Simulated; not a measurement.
The selenium ion Se4+, 30 electrons, occupied as [Ar] 3d10 4s2 (the NIST ground configuration). Method: Dirac Kohn-Sham, BLYP, spin-unpolarised, spherical densities, finite nucleus; Fermi nuclear charge, rms radius 4.14 fm; computed with a radial shooting solver on a logarithmic mesh with Libxc functionals.

Spin-orbit splittings of the eigenvalues, e(l+1/2) - e(l-1/2), with zeta = 2 splitting/(2l+1) and mean radii in bohr:

\begin{tabular}{lrrrrr}
shell & occ. & splitting (eV) & zeta (eV) & <r> j=l-1/2 & <r> j=l+1/2 \\ \hline
2p & 6 & 41.81 & 27.87 & 0.1685 & 0.1723 \\
3p & 6 & 5.901 & 3.934 & 0.5815 & 0.5919 \\
3d & 10 & 0.9065 & 0.3626 & 0.6215 & 0.6256 \\
\end{tabular}

Time and hardware: the run behind this needed 0.11 s of wall time on one thread (processor not recorded).
